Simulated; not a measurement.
Results of a calculation; reference values are marked as such.
Species: the platinum ion Pt4+. Configuration: [Kr] 4d10 4f14 5s1 5p6 5d6 6d1 (not the ground configuration). Code: a radial shooting solver on a logarithmic mesh with Libxc functionals. Model: Dirac Kohn-Sham, PBEsol, spin-unpolarised, spherical densities, finite nucleus; open shells fill j = l - 1/2 first; Fermi nuclear charge, rms radius 5.427 fm.

Normalised radial functions P(r) = r R(r) (large component), r in bohr:

```
   r/bohr * 6d3/2, o 6d5/2 (the largest magnitude, 0.646, reaches the edge; | marks zero, & curves that meet)
 0.001023                             &
 0.001387                             &
 0.001895                             &
 0.002589                             &
 0.003508                             &
 0.004793                             &
 0.006496                             &
 0.008874                             &
  0.01203                             &
  0.01643                             &
  0.02245                             o*
  0.03042                             |&
  0.04156                             | &
  0.05632                             |  &
  0.07695                             |    &
   0.1043                             |     &
   0.1425                             |   *o
   0.1946                             &
   0.2638                       *o    |
   0.3604                     &       |
   0.4884                         &   |
   0.6672                             |     o*
   0.9043                             |             &
    1.235                             |           &
    1.688                           *o|
    2.287          *o                 |
    3.125  &                          |
    4.235        &                    |
    5.786                     &       |
    7.841                           o*|
    10.71                             &
```

6d3/2: eigenvalue -23.710 eV, 3 radial nodes at r = 0.193, 0.550, 1.62 bohr, <r> = 3.38 bohr, 90 % of the charge inside 4.79 bohr. 6d5/2 (empty): eigenvalue -23.361 eV, 3 radial nodes at r = 0.197, 0.563, 1.66 bohr, <r> = 3.43 bohr, 90 % of the charge inside 4.85 bohr.

Timing: the calculation behind this took 0.24 s of wall time on one thread (processor not recorded).
